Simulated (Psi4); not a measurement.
Here is a job for Psi4 on acetonitrile in its triplet state, at a bent geometry. This is an excited state: the molecule's ground state is a singlet.
```
memory 2 GB

molecule mol {
0 3
C    -1.077992    0.028385    0.006271
C     0.342172   -0.470086    0.135222
N     1.239834    0.325511   -0.113798
H    -1.555516   -0.607792   -0.737834
H    -1.531941   -0.093953    0.988822
H    -1.176459    1.073377   -0.303366
}

set {
  basis 6-31g*
  reference uks
}

energy('m11')
print_variables()
```

Problem. Give the <S^2> at the level M11/6-31G* run with Psi4.

Solution. 2.002

Problem. Estimate the dipole moment that M11/6-31G* returns for this input.

Solution. 2.45 D

Problem. Predict the total energy from M11/6-31G*.

Solution. -132.4924 Eh

Problem. What nuclear repulsion energy does M11/6-31G* give?

Solution. 58.2625 Eh

Problem. Predict the number of basis functions from M11/6-31G*.

Solution. 51

These values belong to the state on which the SCF converged, which isn't shown to be the lowest.
